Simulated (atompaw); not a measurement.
## technetium (Tc) PAW (atompaw): all-electron and pseudo phase curves

* Element: Tc (Z = 43)
* Generator: atompaw 4.2.0.5
* Type: PAW
* Functional: PBE
* Relativity: scalar-relativistic
* Frozen core: [Kr]
* Valence charge: 7
* Reference configuration: 4d5 5s2 5p0
* Partial waves: 5s (bound): rc 3.00 bohr; 5s channel at 0.05 Ry: rc 3.00 bohr; 5p (bound, empty): rc 3.00 bohr; 5p channel at 0.35 Ry: rc 3.00 bohr; 4d (bound): rc 3.00 bohr; 4d channel at 0.6 Ry: rc 1.70 bohr
* Local potential: ultrasoft scheme with l = 3 at 0 Ry, radius 2.15 bohr
* Core correction: smooth core density matched at 2.85 bohr
* Augmentation charge: besselshape compensation charge, radius 2.50 bohr; PAW radius 3.00 bohr; waves and projectors: custom polynom vanderbiltortho

The phase is arctan(r·u′/u) with u = r·R(r), unwrapped; energies in Ry, scanned from -2 to 5 Ry. A pole is an energy at which the radial function vanishes at the test radius. The pseudo phase is shifted by a multiple of π to meet the all-electron one at the reference energy, and phase errors are pseudo minus all-electron; the curves can meet again beyond the range given. Levels narrower than the energy grid can be missing from the lists of poles.

Question: For each channel, where are the poles, and over which energies does the pseudopotential scatter like the atom?

Answer:

| channel | radius (bohr) | reference energy (Ry) | poles, all-electron | poles, pseudo | unbroken range about the reference energy with phases within 0.05 rad | phase error 1 Ry above the reference energy (rad) |
| --- | --- | --- | --- | --- | --- | --- |
| s | 3.02 | -0.37 | 1.10 | 1.10 | below 3.2 | -0.000 |
| p | 3.02 | -0.10 | 2.08 | 2.08 | below 4.8 | +0.000 |
| d | 3.02 | -0.49 | -0.29, 3.94 | -0.29, 4.47 | below 1.6 | +0.000 |

Note: ghost states, extra bound levels that the all-electron valence spectrum of the same l lacks: s at -611.5 eV, p at -38.5 eV. A true bound ghost makes a file unfit for plane-wave use.

Phases in the d channel:

| E (Ry) | all-electron | pseudo |
| --- | --- | --- |
| -2.00 | 1.327 | 1.328 |
| -1.52 | 1.280 | 1.281 |
| -1.04 | 1.165 | 1.167 |
| -0.56 | -0.550 | -0.550 |
| -0.08 | -1.711 | -1.710 |
| 0.40 | -1.872 | -1.872 |
| 0.88 | -2.077 | -2.077 |
| 1.36 | -2.650 | -2.632 |
| 1.84 | -3.894 | -3.842 |
| 2.32 | -4.384 | -4.349 |
| 2.80 | -4.552 | -4.522 |
| 3.28 | -4.638 | -4.608 |
| 3.76 | -4.694 | -4.660 |
| 4.24 | -4.739 | -4.698 |
| 4.72 | -4.781 | -4.727 |

Cost: the atompaw run behind this took 4 s (wall time) on one thread (processor not recorded).
